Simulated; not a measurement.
The numbers below are computed, except where a source is named.
Correlation energies from several functionals, in hartree. Species: Am+ [Rn] 5f7 7s1; Ag [Kr] 4d10 5s1; Ir4+ [Xe] 4f14 5d5; K [Ar] 4s1. Level of theory: non-relativistic Kohn-Sham, PBE, spin-polarised, spherical densities, point nucleus (a radial shooting solver on a logarithmic mesh with Libxc functionals). Every spin shell is full or empty, so the densities are truly spherical. Functionals are evaluated on that one density, not self-consistently.

| functional | Am+ | Ag | Ir4+ | K |
|---|---|---|---|---|
| PW92 | -9.9795 | -4.4414 | -7.7160 | -1.4889 |
| VWN5 | -10.019 | -4.4611 | -7.7485 | -1.4958 |
| PZ | -9.9830 | -4.4389 | -7.7155 | -1.4864 |
| Wigner | -4.9848 | -2.4918 | -3.8770 | -0.94762 |
| PBE | -5.9499 | -2.4726 | -4.5042 | -0.73101 |
| PBEsol | -6.6387 | -2.8002 | -5.0445 | -0.84921 |
| LYP | -5.1313 | -2.3649 | -3.9843 | -0.78142 |
| PW91 | -6.3732 | -2.6706 | -4.8413 | -0.79943 |
| AM05 | -9.4390 | -4.1330 | -7.2723 | -1.3537 |
| TPSS | -5.9457 | -2.4736 | -4.5006 | -0.73380 |
| revTPSS | -5.9907 | -2.5046 | -4.5354 | -0.75114 |
| r2SCAN | -6.0244 | -2.4898 | -4.5450 | -0.72931 |
| B95 | -7.4330 | -2.9952 | -5.6043 | -0.85480 |
| Tao-Mo | -5.8346 | -2.3864 | -4.4014 | -0.67548 |

Cost: 4 timed runs behind this took 0.13 to 0.27 s of wall time each, on one thread (processor not recorded).
